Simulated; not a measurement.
Saddle point of CH3BClF, singlet (CH₃BClF ([CH3][B]([F])[Cl]) → CH₂BCl ([CH2][B][Cl]) + HF; bonds formed: F2–H4; bonds broken: B1–F2, C3–H4), PBE0-D4/def2-TZVP structure:

| atom | x (Å) | y (Å) | z (Å) |
| --- | --- | --- | --- |
| B1 | 0.3497 | 0.2493 | 0.5450 |
| F2 | 0.4702 | -1.4727 | 0.5777 |
| C3 | -0.5738 | 0.3991 | -0.5228 |
| H4 | 0.2342 | -1.1307 | -0.3647 |
| Cl5 | 1.5443 | 0.9294 | 1.5622 |
| H6 | -0.6302 | 1.3169 | -1.0958 |
| H7 | -1.3944 | -0.2913 | -0.7017 |

Energies are electronic, without zero-point energy. Barriers and step energies count from the start structure reached by relaxing down the imaginary mode; all methods use the PBE0-D4 structures, on which another method's saddle can fall below an end. Basis: def2-TZVPP, with def2-QZVPP for the basis limit; cores frozen in the correlated methods. B3LYP uses VWN-RPA correlation. Extrapolation: Hartree–Fock as exp(−7.88 √X), correlation as X^−2.97.

```tsv
method	barrier (eV)	step energy (eV)
SPW92	3.556	3.538
PBE-D4	3.679	3.362
BLYP-D4	?	3.277
r2SCAN-D4	3.901	3.554
B97M-V	4.047	3.576
PBE0-D4	3.936	3.542
B3LYP-D4	3.961	3.444
r2SCAN0-D4	4.063	3.657
BHLYP-D4	4.254	3.661
CAM-B3LYP-D4	?	3.586
wB97X-V	4.074	3.652
wB97M-V	3.953	3.555
B2PLYP	?	3.504
PBE-QIDH	4.090	3.661
RPA on PBE	3.965	3.486
HF	4.694	3.809
MP2	3.992	3.545
CCSD	4.153	3.588
CCSD(T)	4.027	3.532
```

**Question.** Fill in the withheld barriers. (Judge from chemistry; the value comes from the calculation.)

**Answer.** Computed: BLYP-D4 3.759; B2PLYP 4.009; CAM-B3LYP-D4 4.045 eV. Each is the energy of the saddle less that of the start structure, by the same method.

For comparison, the barrier by CCSD(T) at an estimated basis limit (MP2 extrapolated from triple and quadruple zeta, plus CCSD(T) − MP2 in triple zeta) is 4.021 eV.

No T1 diagnostic of these runs exceeds 0.013.

Labels in which every atom is bracketed show which atoms are joined, not bond orders.

For scale, one of the runs: CCSD(T)/def2-TZVPP, 177 basis functions, launched by `dft run in.yaml --threads 2 --pin off --events-out ev --progress --plain --max-ram 4352MiB`. Hardware: 2 CPU threads of an Intel Xeon Platinum 8259CL, shared host. Wall time 40 s; peak host memory 1.7 GiB.
